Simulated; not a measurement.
Polarisabilities and homonuclear dispersion coefficients (atomic units). All-electron calculation, scalar-relativistic Kohn-Sham, LB94 model potential, spin-polarised, spherical densities, finite nucleus; open shells are filled with parallel spins first (spin-orbit coupling, left out, can overturn this in heavy ions); Fermi nuclear charge, rms radius of each element as measured or else 0.836 A^(1/3) + 0.57 fm. Program: a radial shooting solver on a logarithmic mesh with Libxc functionals. Response by self-consistent Sternheimer equations with the Hartree and adiabatic LDA kernel, the relativistic mass of each level held fixed and spin-orbit coupling left out. For heavy and open-shell atoms this level of theory can miss by tens of per cent. "Uncoupled" leaves out the induced potential. Quadrupole and octupole values are given only where no p, d or f shell is open.

| species | configuration | alpha1 (bohr^3) | alpha1, uncoupled | alpha2 (bohr^5) | alpha3 (bohr^7) | C6 | C8 | recommended alpha1 |
|---|---|---|---|---|---|---|---|---|
| U+ | [Rn] 5f3 7s2 | 66.82 | 125.0 | - | - | - | - | - |
| Th3+ | [Rn] 5f1 | 12.28 | 24.03 | - | - | 81.37 | - | - |
| Mn | [Ar] 3d5 4s2 | 54.60 | 96.62 | - | - | 458.7 | - | 68 +/- 9 |
| Ti2+ | [Ar] 3d2 | 4.442 | 5.727 | - | - | 13.63 | - | - |
| S | [Ne] 3s2 3p4 | 19.94 | 30.26 | - | - | 136.4 | - | 19.4 +/- 0.1 |
| Al+ | [Ne] 3s2 | 21.49 | 36.65 | 109.6 | 887.0 | 102.0 | 3177 | - |
| Mn+ | [Ar] 3d5 4s1 | 22.47 | 31.45 | - | - | 106.8 | - | - |
| V3+ | [Ar] 3d2 | 2.213 | 3.008 | - | - | 5.741 | - | - |
| Bh | [Rn] 5f14 6d5 7s2 | 44.03 | 91.23 | - | - | 540.3 | - | 38 +/- 4 |

Recommended values: Schwerdtfeger and Nagle, table of static dipole polarisabilities (2023 update), measured or computed.

Time and hardware: 9 timed runs behind this took 0.31 to 4.5 s of wall time each (median 0.56 s), on one thread (processor not recorded).
